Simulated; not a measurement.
Reactions of C2H5AlClN (`NC(Cl)=[CH][AlH2]`).

Program: an electronic-structure code. Geometries: PBE0-D4/def2-TZVP. ΔE: electronic, gas phase. CBS: MP2 limit from def2 TZ/QZ plus the TZ coupled-cluster correction, frozen cores. This one scheme is used for every species. Double bonds are as drawn, so ΔE can hold a change between cis and trans. DFT in def2-TZVPP. Elements past krypton have def2 core potentials. For I outer-core shells are correlated without core-valence functions, which leaves a few kJ/mol of doubt a bond. One conformer a species, not always the lowest.

```json
{"reaction": "`N/C(Cl)=[CH]/[AlH2]` + `CC(O)[SiH3]` → `C[C](O)([AlH2])[SiH3]` + `C=C(N)Cl`", "PBE0-D4 (kJ/mol)": "50", "r2SCAN-D4 (kJ/mol)": "53", "CCSD/CBS(def2) (kJ/mol)": "50", "CCSD(T)/CBS(def2) (kJ/mol)": "49"}
{"reaction": "`N/C(Cl)=[CH]/[AlH2]` + `CCI` → `[AlH2][CH2]CI` + `C=C(N)Cl`", "PBE0-D4 (kJ/mol)": "41", "r2SCAN-D4 (kJ/mol)": "43", "CCSD/CBS(def2) (kJ/mol)": "37", "CCSD(T)/CBS(def2) (kJ/mol)": "38"}
{"reaction": "`N/C(Cl)=[CH]/[AlH2]` + `N[SiH2]F` → `F[SiH2][NH][AlH2]` + `C=C(N)Cl`", "PBE0-D4 (kJ/mol)": "-68", "r2SCAN-D4 (kJ/mol)": "-70", "CCSD/CBS(def2) (kJ/mol)": "-80", "CCSD(T)/CBS(def2) (kJ/mol)": "-78"}
{"reaction": "`N/C(Cl)=[CH]/[AlH2]` + `C1N[SiH2]1` → `[AlH2][N]1C[SiH2]1` + `C=C(N)Cl`", "PBE0-D4 (kJ/mol)": "-80", "r2SCAN-D4 (kJ/mol)": "-81", "CCSD/CBS(def2) (kJ/mol)": "-91", "CCSD(T)/CBS(def2) (kJ/mol)": "-89"}
{"reaction": "`N/C(Cl)=[CH]/[AlH2]` + `N=CO` → `N=C[O][AlH2]` + `C=C(N)Cl`", "PBE0-D4 (kJ/mol)": "-80", "r2SCAN-D4 (kJ/mol)": "-84", "CCSD/CBS(def2) (kJ/mol)": "-96", "CCSD(T)/CBS(def2) (kJ/mol)": "-93"}
```

Largest T1 diagnostic: 0.015, for `N=C[O][AlH2]`.

Wall-clock times of runs on species here (6 to 14 atoms): PBE0-D4/def2-TZVPP single point (12 runs), 0.85 to 3.6 s each; r2SCAN-D4/def2-TZVPP single point (12 runs), 1.8 to 5.5 s each; PBE0-D4/def2-TZVP relaxation (12 runs), 8 s to 1.9 min each; CCSD(T)/def2-TZVPP single point (12 runs), 8 s to 11 min each; PBE0-D4/def2-TZVP vibrational analysis (10 runs), 23 s to 3.5 min each. They ran on 2 to 4 threads of various Arm Neoverse and Intel Xeon processors (where recorded). Some hosts were shared, and the program was a development build.
